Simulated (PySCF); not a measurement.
# How the electrostatic solvation energy scales with the dielectric constant

System: Cl$_{2}$Te (SMILES Cl[Te]Cl), singlet, at a GFN2-xTB geometry (core potentials on Te). Level: PBE/def2-SVP in PySCF. Sums are taken with unrounded values, so a last digit can differ.

IEF-PCM at a fixed geometry gives E(solvent) - E(gas) = -2.76 kcal/mol in methanol (ε = 32.613). Other solvents: 2-propanol (ε = 19.264), dichloromethane (ε = 8.93), n-hexane (ε = 1.8819).

**Question.** Estimate the other solvents by scaling with f(ε) = (ε - 1)/(2ε + 1) (Onsager, for a dipole).

**Answer.** f = 0.4774 for methanol; each estimate is -2.76 × f(ε)/0.4774.
| solvent | f(ε) | estimate (kcal/mol) | IEF-PCM run (kcal/mol) |
|---|---|---|---|
| 2-propanol | 0.4621 | -2.67 | -2.66 |
| dichloromethane | 0.4205 | -2.43 | -2.38 |
| n-hexane | 0.1851 | -1.07 | -0.96 |
The scaling leaves out higher multipoles, the cavity's shape and the solute's polarisation. Cavity and dispersion terms are in neither column.
